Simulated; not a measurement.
## Molecular dynamics of H5NO3Si

input.yaml

```yaml
crystal:
  periodic: [false, false, false]
  atoms:
    - { symbol: Si, position_ang: [-0.6753, -0.2231, 0.0007] }
    - { symbol: "N", position_ang: [1.3984, 0.0603, -0.3513] }
    - { symbol: O, position_ang: [-0.5451, -0.6887, -1.4847] }
    - { symbol: H, position_ang: [0.7096, -0.4374, -1.3899] }
    - { symbol: O, position_ang: [-1.3731, 1.1695, 0.4542] }
    - { symbol: O, position_ang: [-0.8229, -1.2446, 1.2327] }
    - { symbol: H, position_ang: [2.0474, -0.5689, 0.0921] }
    - { symbol: H, position_ang: [1.8147, 0.9742, -0.4342] }
    - { symbol: H, position_ang: [-1.4679, 1.8545, -0.2017] }
    - { symbol: H, position_ang: [-1.0856, -0.8958, 2.0821] }
magnetization:
  spin_polarized: true
basis:
  gaussian: { orbitals: STO-3G }
hamiltonian:
  xc: b3lyp
  dispersion: d4
md:
  timestep: 0.5
  n_steps: 150
  ensemble: nve
  temperature: 100.0
  initial_velocities: maxwell_boltzmann
  seed: 635980
```

Launched with:

```bash
$ dft run input.yaml --threads 1 --pin off --max-ram 2048MiB --backend cpu --events-out ev --progress --plain --runs-dir out
```

It starts from a rough guess of a transition structure, not a stationary point.

Output, in part (step lines, the closing report, with atoms numbered from 0):

```
md step     0: t =     0.00 fs  T =   100.0 K  F+E_penalty+E_count = -15391.75235199 eV  E_kin = 0.103408 eV  conserved = -15391.64894399 eV  (24 SCF iters)
md step     1: t =     0.50 fs  T =   158.9 K  F+E_penalty+E_count = -15391.81568590 eV  E_kin = 0.164310 eV  conserved = -15391.65137624 eV  (28 SCF iters)
md step     2: t =     1.00 fs  T =   264.7 K  F+E_penalty+E_count = -15391.92876364 eV  E_kin = 0.273720 eV  conserved = -15391.65504361 eV  (28 SCF iters)
md step     3: t =     1.50 fs  T =   364.7 K  F+E_penalty+E_count = -15392.03468512 eV  E_kin = 0.377106 eV  conserved = -15391.65757913 eV  (29 SCF iters)
[... lines left out ...]
Total energy: -15393.10111615 eV, -565.6860321997 hartree
Atom 0 at    -0.327804    -0.169877    -0.123082 Å, force     0.804926    -0.452969     3.263227 eV/Å
Atom 1 at     1.401238     0.304220     0.297526 Å, force    -2.649243    -0.366992    -1.576916 eV/Å
Atom 2 at    -1.212910    -0.865246    -1.438937 Å, force     2.320491     0.419688    -1.628616 eV/Å
Atom 3 at    -0.528303    -0.823347    -2.239335 Å, force    -1.021034    -0.215927     0.535262 eV/Å
Atom 4 at    -1.287285     1.193541     0.252307 Å, force     0.124881     1.481480    -1.984268 eV/Å
Atom 5 at    -0.739295    -1.371730     1.083719 Å, force    -1.208424     1.016199     0.008265 eV/Å
Atom 6 at     2.246686    -0.243328     0.184719 Å, force     0.592147    -1.025066    -0.344334 eV/Å
Atom 7 at     1.597332     1.067645     0.957738 Å, force    -0.583857     0.360820     0.148256 eV/Å
Atom 8 at    -1.320950     1.707174    -0.695101 Å, force    -0.121212    -0.909258     1.997362 eV/Å
Atom 9 at    -1.787496    -1.215543     1.215950 Å, force     1.741325    -0.307974    -0.418239 eV/Å
Dipole moment:     0.309583     0.187900    -0.448707 e Å
```

The steps, from the saved trajectory:

```tsv
time (fs)	T (K)	potential energy less start (eV)	conserved less start (meV/atom)
0	100	0.000	0.00
2.5	422	-0.341	-0.75
5	467	-0.383	-0.29
7.5	890	-0.825	-0.74
10	1164	-1.107	-0.65
12.5	1322	-1.268	-0.43
15	1565	-1.522	-0.65
17.5	1530	-1.483	-0.43
20	1475	-1.431	-0.95
22.5	859	-0.787	-0.21
25	886	-0.821	-0.79
27.5	933	-0.864	-0.25
30	1557	-1.515	-0.81
32.5	1767	-1.727	-0.42
35	1985	-1.957	-0.77
37.5	1786	-1.751	-0.70
40	1452	-1.403	-0.52
42.5	1244	-1.189	-0.60
45	1108	-1.045	-0.29
47.5	1253	-1.199	-0.62
50	1353	-1.301	-0.50
52.5	1500	-1.455	-0.73
55	1571	-1.530	-0.91
57.5	1139	-1.077	-0.21
60	1173	-1.118	-0.87
62.5	845	-0.772	-0.15
65	1100	-1.044	-0.99
67.5	867	-0.794	-0.10
70	1236	-1.185	-0.98
72.5	1164	-1.103	-0.28
75	1396	-1.349	-0.87
```

The run went to its last step. The conserved energy stayed within 1.2 meV per atom of its start (net change -0.87 meV per atom), so the integration is sound. The kinetic energy rose, since the run started high on the potential surface and went downhill. A run of 0.075 ps of so small a system gives no equilibrium averages. The orbitals were unrestricted but ended closed-shell. Limits of this set-up: minimal basis.

The planned step would form N2–H4 and break Si1–N2, O3–H4. These pairs go: N2–H4 1.34 → 3.38 Å, Si1–N2 2.12 → 1.84 Å, O3–H4 1.28 → 1.05 Å. In the last frame they stand as before the step (other bonds may differ from the relaxed reactants and products). It ends as one piece, H5NO3Si. Pairs count as bonded within 1.25 times the sum of covalent radii (0.12 Å more for H–H).

Last frame:

```xyz
10
Properties=species:S:1:pos:R:3
Si -0.328 -0.170 -0.123
N 1.401 0.304 0.297
O -1.213 -0.865 -1.439
H -0.528 -0.823 -2.239
O -1.287 1.194 0.252
O -0.739 -1.372 1.084
H 2.247 -0.243 0.185
H 1.597 1.068 0.958
H -1.321 1.707 -0.695
H -1.788 -1.216 1.216
```

Time of the run: 6.7 min on 1 thread of Arm Neoverse V2, with other jobs on the host, peak memory 0.13 GiB.
